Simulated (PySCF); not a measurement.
## Th⁷⁶⁺ (thorium, charge +76) across methods

[Ne] 3s2 3p2, high-spin 3P determinant. All numbers are calculated (PySCF 2.14, the spin-free X2C one-electron Hamiltonian (Gaussian nucleus), in an uncontracted even-tempered set (16 s from 26 bohr⁻², ratio 2.5; 12 p from 34 bohr⁻², ratio 2.5; 4 d from 130 bohr⁻², ratio 2.7; 4 f from 190 bohr⁻², ratio 2.7)).

| method | E (hartree) | mean ε 3s α (eV) | mean ε 3s β (eV) | mean ε 3p α (eV) | Σ⟨r²⟩ (bohr²) | ⟨S²⟩ |
| --- | --- | --- | --- | --- | --- | --- |
| r2SCAN | -18805.60 | -10994.9 | -10951.3 | -10084.3 | 0.1229 | 2.000 |
| UHF | -18802.92443 | -11084.4 | -11011.0 | -10154.9 | 0.1229 | 2.000 |
| PBE | -18806.34 | -10984.8 | -10951.2 | -10078.1 | 0.1228 | 2.000 |
| LDA | -18790.79 | -10978.1 | -10947.0 | -10074.2 | 0.1229 | 2.000 |
| PBE0 | -18805.63 | -11010.0 | -10966.7 | -10097.7 | 0.1228 | 2.000 |
| TPSSh | -18806.13 | -10998.5 | -10957.4 | -10087.8 | 0.1228 | 2.000 |

(1) Estimate the same row for M06-L.

Spin-orbit coupling is strong in this species (close to jj coupling), so the high-spin LS determinant is a model state, not a physical level.

## Answers

(1) E (hartree) = -18804.53; mean ε 3s α (eV) = -10995.1; mean ε 3s β (eV) = -10948.2; mean ε 3p α (eV) = -10083.1; Σ⟨r²⟩ (bohr²) = 0.1228; ⟨S²⟩ = 2.000.
